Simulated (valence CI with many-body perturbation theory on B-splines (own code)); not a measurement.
Values are calculated unless marked as measured or tabulated.
## Basis-set convergence for Fl⁷³⁺

Level of theory: relativistic CI+MBPT: five valence electrons over a frozen Dirac-Fock core [Kr], a basis of 7 s, 7 p, 8 d, 6 f, 4 g, 1 h functions for each j, with the one-electron correlation potential Σ1, the two-electron term Σ2, the three-electron term Σ3, Breit, model QED; selected CI, second order for the rest, scaled by the run's own slope (own B-spline code, finite nucleus).

No measured spectrum was set against this ion. As an estimate, large intervals hold to a few tenths of a per cent, small ones and those within an open d or f shell to about a per cent. The list stops below the first excitations out of the core. Only levels of the ground parity were solved; by the run's estimate the other parity begins above the list, which can be wrong where configurations are misplaced. The start configuration was taken from a lighter ion of the sequence.

The reference run has the lowest level (4d3/2^4 4d5/2) J=5/2 and an ionisation energy of 5605.98 eV. Its largest variational space holds 19995 state functions.

Levels are named by their leading jj configuration (3d3/2^4 stands for four electrons in 3d with j = 3/2), which in mixed levels can hold well under half, so a name can repeat and another be missing. Letters in brackets count levels of one name in rising energy.

Changed runs:
A. basis 6 s, 6 p, 5 d, 5 f, 1 g
B. basis 5 s, 5 p, 4 d, 4 f

Excitation energies of the reference run in cm⁻¹, and shifts in cm⁻¹:

```json
{"Level": "(4d3/2^3 4d5/2^2) J=5/2 [a]", "Reference": "1303820", "A": "-310", "B": "-795"}
{"Level": "(4d3/2^3 4d5/2^2) J=7/2 [a]", "Reference": "1366600", "A": "-153", "B": "+43"}
{"Level": "(4d3/2^3 4d5/2^2) J=11/2", "Reference": "1377780", "A": "-28", "B": "+74"}
{"Level": "(4d3/2^3 4d5/2^2) J=3/2 [a]", "Reference": "1378800", "A": "-141", "B": "+4.5"}
{"Level": "(4d3/2^3 4d5/2^2) J=9/2", "Reference": "1409980", "A": "-68", "B": "+567"}
{"Level": "(4d3/2^3 4d5/2^2) J=5/2 [b]", "Reference": "1434330", "A": "-21", "B": "+1000"}
{"Level": "(4d3/2^3 4d5/2^2) J=7/2 [b]", "Reference": "1455810", "A": "+11", "B": "+1038"}
{"Level": "(4d3/2^3 4d5/2^2) J=1/2", "Reference": "1466640", "A": "-27", "B": "+1257"}
{"Level": "(4d3/2^3 4d5/2^2) J=3/2 [b]", "Reference": "1570870", "A": "+148", "B": "+1842"}
{"Level": "Ionisation energy (eV)", "Reference": "5605.98", "A": "-0.08", "B": "-0.24"}
```

Time and hardware: 3 timed runs behind this took 40 to 73 s of wall time each, on one thread of Arm Neoverse V1. The hosts were shared with other jobs.
